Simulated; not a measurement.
Born–Oppenheimer molecular dynamics of CH₆BClSSi (11 atoms, charge 0, multiplicity 1). It starts from a relaxed structure.

Computed with RKS PBE0-D4/STO-3G.

```yaml
ensemble: NVT, Nosé–Hoover chain
time_step: 0.5 fs
steps_asked: 250
set_temperature: 1000 K
thermostat: time constant 100 fs, chain length 3 (defaults)
seed: 147280
```

First frame:

```xyz
11
Properties=species:S:1:pos:R:3
S -2.158 0.969 0.586
Si -1.120 -0.083 -0.943
B 0.712 -0.568 -0.433
C 1.176 -0.520 1.061
Cl 1.749 1.164 0.428
H -1.283 2.002 0.595
H -1.135 0.669 -2.181
H -1.874 -1.295 -1.173
H 1.469 -1.018 -1.204
H 2.071 -1.058 1.411
H 0.458 -0.319 1.873
```

Q: What does the run give?

A: All steps were run.

```yaml
steps_done: 250
time_covered: 125 fs
mean_temperature_over_the_second_half: 670 K
spread_of_the_potential_energy_over_the_second_half: 9.7 meV per atom
mean_potential_energy_of_the_second_half_above_the_start: 60.9 meV per atom
```

The conserved energy stayed within 0.51 meV per atom of its start (net change 0.34 meV per atom), so the integration is sound. The mean temperature of the second half is 33 % below the set value. A run of 0.12 ps of so small a system gives no equilibrium averages. Limits of this set-up: minimal basis.

Q: What happens to the structure?

A: The same pairs are bonded in the first frame and the last. Pairs count as bonded within 1.25 times the sum of covalent radii (0.12 Å more for H–H). This is one draw of velocities; another would differ in detail.

Q: How do temperature and energy run in time?

A: 
| time (fs) | T (K) | potential energy less start (eV) | conserved less start (meV/atom) |
| --- | --- | --- | --- |
| 0.0 | 1000 | 0.000 | 0.00 |
| 10.0 | 456 | 0.637 | 0.19 |
| 20.0 | 597 | 0.480 | 0.12 |
| 30.0 | 520 | 0.583 | 0.17 |
| 40.0 | 470 | 0.662 | 0.24 |
| 50.0 | 554 | 0.588 | 0.15 |
| 60.0 | 513 | 0.665 | 0.24 |
| 70.0 | 494 | 0.731 | 0.27 |
| 80.0 | 574 | 0.692 | 0.25 |
| 90.0 | 754 | 0.545 | 0.31 |
| 100.0 | 762 | 0.599 | 0.28 |
| 110.0 | 622 | 0.831 | 0.38 |
| 120.0 | 682 | 0.819 | 0.42 |

The run took 6.7 min on 1 thread of Arm Neoverse V2 (shared host), peak memory 0.098 GiB.
